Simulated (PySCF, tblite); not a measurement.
Isomers of [C5H9N2S]+ (charge +1), one GFN2-xTB conformer each. Single-point energies are computed at PBE0/pcSseg-1 (PySCF, gas phase, no added dispersion term), electronic only.

Task: Rank them by PBE0/pcSseg-1 energy, lowest first (kcal/mol).
A. `[CH3:1][S:2][CH2:3][c:4]1[cH:5][nH+:6][cH:7][nH:8]1` (charge +1) with C1–S2–C3–C4 86°, S2–C3–C4–C5 -106°
B. `[CH3:1][CH2:2][c:3]1[n:4][s:5][cH:6][n+:7]1[CH3:8]` (charge +1) with C1–C2–C3–N4 89°
C. `[CH3:1][S:2][c:3]1[cH:4][n:5]([CH3:6])[cH:7][nH+:8]1` (charge +1) with C1–S2–C3–C4 0°

Result: A (0.0), C (1.0), B (19.2).

As drawn, the lowest has an N–H bond, which the highest lacks. Neighbours under 5.0 kcal/mol apart (CSCc1c[nH+]c[nH]1 and CSc1cn(C)c[nH+]1) can change places with a better method, another conformer or zero-point energy. GFN2-xTB itself gives, in the same order: 8.3, 0.0, 9.9. GFN2-xTB puts CSc1cn(C)c[nH+]1 lowest instead; measured from each level's own lowest isomer, the values differ by up to 9.3 kcal/mol (CCc1nsc[n+]1C: 9.9 against 19.2).

Task: Which frontier levels and rotational constants go with these structures?

Result: 
```
           SMILES  HOMO (eV, PBE0/pcSseg-1)  LUMO (eV)      A, B, C (MHz)
CSCc1c[nH+]c[nH]1                    -10.19      -5.40  3830, 1032, 947.2
 CSc1cn(C)c[nH+]1                    -10.59      -5.06  4199, 1059, 854.5
    CCc1nsc[n+]1C                    -13.16      -6.89   2824, 1484, 1062
```

Task: What happens when harmonic zero-point energies from GFN2-xTB frequencies are added?

Result: 
```csv
SMILES,ZPE (kcal/mol),electronic (kcal/mol),with ZPE (kcal/mol)
CSCc1c[nH+]c[nH]1,85.8,0.0,0.0
CSc1cn(C)c[nH+]1,85.6,1.0,0.8
CCc1nsc[n+]1C,86.0,19.2,19.3
```

The zero-point energies span 0.4 kcal/mol. The order is unchanged.

Task: As an exercise, what shares would exp(−E/RT) give at 1000 K from these electronic energies alone (no entropy, no degeneracies)?

Result: RT = 1.987 kcal/mol: CSCc1c[nH+]c[nH]1 62.7 %, CSc1cn(C)c[nH+]1 37.3 %, CCc1nsc[n+]1C under 0.1 %.

Wall times with 17 atoms in the input: PBE0/pcSseg-1 NMR shielding in PySCF (3 runs), 30 to 32 s each. They ran on one thread of Arm Neoverse V1 or Intel Xeon Platinum 8581C. The hosts were shared, so the times are rough.
